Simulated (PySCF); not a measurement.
**How methods differ on the ionisation energy of Cf⁵⁷⁺**

Cf⁵⁷⁺ [Kr] 4d5 (6S) → Cf⁵⁸⁺ [Kr] 4d4 (5D), as a difference of total energies. Computed with PySCF 2.14 in an even-tempered Gaussian basis (18 s from 8.3 bohr⁻², ratio 2.5; 14 p from 11 bohr⁻², ratio 2.5; 8 d from 11 bohr⁻², ratio 2.5; 4 f from 48 bohr⁻², ratio 2.7; 3 g from 72 bohr⁻², ratio 2.7), with scalar relativity by spin-free X2C-1e. Correlated levels: outer shells: [Ar] 3d10 frozen; virtual orbitals above 40 to 60 times the deepest correlated orbital energy dropped. The calculations carry no spin-orbit coupling.

```csv
method,ionisation energy (eV)
UHF,3629.5
MP2 (outer shells),3629.4
SCS-MP2 (outer shells),3629.1
CCSD (outer shells),3629.3
CCSD(T) (outer shells),3629.3
```

Spin-orbit coupling is strong in these open shells (close to jj coupling). The scalar numbers leave it out and a first-order estimate fails, so it can dominate the gap to the real levels.

Breit and QED terms and the two-electron picture change are absent.

For comparison: 3581 ± 6 eV (theoretical estimate listed by NIST; NIST Atomic Spectra Database, ionization energies).
